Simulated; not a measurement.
Values are calculated unless marked as measured or tabulated.
Bi2+, 81 electrons, occupied as [Hg] 6p0.75 6d0.25 (fractional occupations, a model configuration).

Code: a radial shooting solver on a logarithmic mesh with Libxc functionals. Model: scalar-relativistic Kohn-Sham, BLYP, spin-polarised, spherical densities, point nucleus; open shells are filled with parallel spins first (spin-orbit coupling, left out, can overturn this in heavy ions).

Energy parts (eV):
total: -585886.21
kinetic: 664869.75
electron-nucleus: -1463325.16
Hartree: 223320.24
exchange-correlation: -10751.03

Orbitals (lengths in bohr, moments of r in powers of bohr; <r^-3> diverges for s and p1/2; r(90%) holds 90 % of the orbital's charge):
| orbital | occ. | eigenvalue (eV) | <r^-3> | r(90%) |
|---|---|---|---|---|
| 1s up | 1 | -90715.60 | - | 0.0290 |
| 1s down | 1 | -90715.59 | - | 0.0290 |
| 2s up | 1 | -16313.98 | - | 0.103 |
| 2s down | 1 | -16313.97 | - | 0.103 |
| 2p up | 3 | -13954.72 | 31050 | 0.0988 |
| 2p down | 3 | -13954.71 | 31050 | 0.0988 |
| 3s up | 1 | -3951.598 | - | 0.252 |
| 3s down | 1 | -3951.590 | - | 0.252 |
| 3p up | 3 | -3277.820 | 7238 | 0.260 |
| 3p down | 3 | -3277.810 | 7238 | 0.260 |
| 3d up | 5 | -2602.029 | 871.5 | 0.244 |
| 3d down | 5 | -2602.020 | 871.5 | 0.244 |
| 4s up | 1 | -920.7644 | - | 0.540 |
| 4s down | 1 | -920.7498 | - | 0.540 |
| 4p up | 3 | -700.0735 | 1792 | 0.583 |
| 4p down | 3 | -700.0582 | 1792 | 0.583 |
| 4d up | 5 | -448.1474 | 191.5 | 0.628 |
| 4d down | 5 | -448.1301 | 191.5 | 0.628 |
| 4f up | 7 | -170.7335 | 39.36 | 0.698 |
| 4f down | 7 | -170.7136 | 39.36 | 0.698 |
| 5s up | 1 | -175.9721 | - | 1.18 |
| 5s down | 1 | -175.9271 | - | 1.18 |
| 5p up | 3 | -113.9525 | 344.1 | 1.36 |
| 5p down | 3 | -113.9060 | 344.1 | 1.36 |
| 5d up | 5 | -45.0694 | 24.44 | 1.84 |
| 5d down | 5 | -44.9521 | 24.55 | 1.84 |
| 5f up | 0 | -5.3466 | 0.09300 | 8.17 |
| 6s up | 1 | -31.4875 | - | 2.98 |
| 6s down | 1 | -30.9907 | - | 2.97 |
| 6p up | 0.75 | -19.9766 | 37.67 | 3.79 |
| 6p down | 0 | -19.4065 | 37.72 | 3.82 |
| 6d up | 0.25 | -9.3988 | 1.764 | 6.01 |
| 7s up | 0 | -10.4913 | - | 6.65 |
| 7p up | 0 | -7.5601 | 8.826 | 8.32 |

The highest occupied level is 6d up at -9.399 eV. The configuration is held as typed, so some empty levels lie below it. The density falls to 0.001 e/bohr^3 at r = 4.04 bohr. Summed over all electrons, <r^2> = 52.35 bohr^2, which gives a Langevin (diamagnetic) susceptibility term of -41.5 x 10^-6 cm^3/mol.

Time and hardware: the calculation behind this needed 0.36 s of wall time on one thread (processor not recorded).
